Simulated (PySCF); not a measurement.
# CHF3OZn

CHF3OZn is a small molecule, neutral, singlet. The structure, one conformer, was relaxed in the gas phase by PBE0-D3(BJ)/def2-SVP. No frequency run checks that it is a minimum.

SMILES: [OH][Zn][C](F)(F)F

```csv
atom,x (Å),y (Å),z (Å)
O1,-0.677,-2.056,1.344
Zn2,-0.203,-0.634,0.412
C3,0.400,1.028,-0.489
F4,-0.469,1.448,-1.427
F5,1.583,0.876,-1.110
F6,0.552,2.050,0.372
H7,-1.155,-2.745,0.873
```

Shieldings: GIAO PBE0/pcSseg-2. Shifts are against computed references at the same level: C TMS (σ 184.1 ppm), H TMS (σ 31.24 ppm). Core levels by delta-SCF with SCAN, pcX-2 on the ionised atom and pcseg-1 elsewhere, spin-free X2C; from the vacuum level, for chosen atoms.

Problem. Give the NMR and core-level values of the distinct atoms.

Solution. 
```
atoms   bonded to  σ (ppm)  δ (ppm)  core level (eV)
   O1  1 Zn + 1 H    320.5        -        1s 537.87
  Zn2   1 C + 1 O   1705.6        -                -
   C3  3 F + 1 Zn     42.6    141.5        1s 297.36
   F4         1 C    224.1        -        1s 693.69
   F5         1 C    223.5        -        1s 693.68
   F6         1 C    223.6        -        1s 693.69
   H7         1 O    30.47     0.78                -
```

Values are those of this one static structure; atoms that internal rotation interchanges would show their mean in an NMR spectrum.

Problem. By CAM-B3LYP/def2-SVPD (TDDFT singlets, Tamm-Dancoff triplets, ionisation by delta-SCF), where does absorption start, and what does vertical ionisation take?

Solution. The lowest singlet lies at 6.14 eV (f 0.034), the strongest of the first 6 at 7.57 eV (f 0.216), the lowest triplet at 5.71 eV; vertical ionisation takes 11.55 eV.

Run times: 3 timed runs behind this (inputs of 7 atoms) took 24 s to 1.7 min of wall time each, on one thread of Arm Neoverse V1. For example: PBE0/pcSseg-2 NMR shielding, 49 s; TDDFT CAM-B3LYP/def2-SVPD, 1.7 min. This isn't a like-for-like benchmark. The hosts were shared, so the times are rough.
